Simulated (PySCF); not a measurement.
Molecule: `C[O][GeH2][O][GeH2][PH2]`, CH9Ge2O2P.

Mapped SMILES: `[CH3:1][O:2][GeH2:3][O:4][GeH2:5][PH2:6]`; H(Xn) means a hydrogen on atom n.

Geometry PBE0-D3(BJ)/def2-SVP throughout; GIAO in PySCF, gas phase, one conformer, non-relativistic; equivalent atoms averaged; basis pcSseg-1.

Problem. How do the absolute shieldings σ depend on the functional? (a selection of nuclei; ppm; last column core-seconds on shared hosts with different chips, so compare them loosely; the GGAs took longer than the global hybrids here, which isn't the general rule, and the cause wasn't traced)

Solution. 
```
functional                    kind     C1     O4     Ge5     Ge3     P6  H(Ge5)  H(Ge3)  H(C1)  H(P6)  core-s
        HF            Hartree–Fock  140.8  340.1  1522.8  1522.8  617.7   26.58   27.08  28.22  29.87      24
       LDA                     LDA  121.0  259.7  1207.0  1188.0  555.5   24.35   24.87  26.77  28.55      40
       PBE                     GGA  121.6  262.1  1257.7  1248.6  559.7   25.12   25.60  27.25  29.09      48
      BLYP                     GGA  116.2  255.2  1237.8  1239.7  533.6   25.36   25.82  27.40  29.35      48
      BP86                     GGA  120.9  260.5  1248.5  1241.1  555.1   25.14   25.62  27.31  29.14      48
      OPBE                     GGA  129.4  272.2  1291.9  1284.9  585.2   25.38   25.84  27.42  29.12      45
       KT2                     GGA  125.3  262.5  1319.3  1309.4  582.8   25.13   25.63  27.23  29.10      49
       KT3                     GGA  125.9  265.8  1327.3  1328.2  577.0   25.60   26.07  27.49  29.36      48
     B97-D                     GGA  121.4  261.2  1261.8  1266.2  550.3   25.43   25.90  27.49  29.32      50
     B3LYP           global hybrid  122.1  277.5  1295.2  1294.0  553.8   25.60   26.08  27.56  29.42      38
      PBE0           global hybrid  128.2  288.1  1329.2  1318.5  582.3   25.47   25.97  27.49  29.23      38
  mPW1PW91           global hybrid  127.3  287.1  1322.6  1314.2  577.5   25.55   26.04  27.56  29.29      36
      WP04           global hybrid  115.1  267.1  1289.7  1317.9  518.5   26.44   26.84  28.01  29.83      40
     B97-2           global hybrid  127.7  284.4  1324.5  1320.9  576.8   25.64   26.13  27.62  29.35      41
 BHandHLYP           global hybrid  129.5  304.9  1382.1  1380.0  579.0   25.96   26.45  27.79  29.56      39
 CAM-B3LYP  range-separated hybrid  126.3  293.7  1315.2  1305.3  566.3   25.64   26.09  27.54  29.39      45
   wB97X-D  range-separated hybrid  128.4  293.3  1331.1  1318.4  579.8   25.71   26.17  27.64  29.40      43
   LC-wPBE  range-separated hybrid  133.5  311.8  1337.1  1313.3  593.8   25.78   26.20  27.65  29.34      64
```

Problem. Which nucleus among those listed moves most, in ppm?

Solution. Ge3 (germanium bonded to 2 O, 2 H): from 1188.0 ppm with LDA to 1522.8 ppm with HF. The smallest spread is 1.32 ppm, at H(P6). Proton shifts span only some 12 ppm, so a few tenths of a ppm matter as much there as several ppm in carbon.

Relativistic effects, spin–orbit coupling among them, are left out; they matter for Ge and for the light atoms bonded to it.
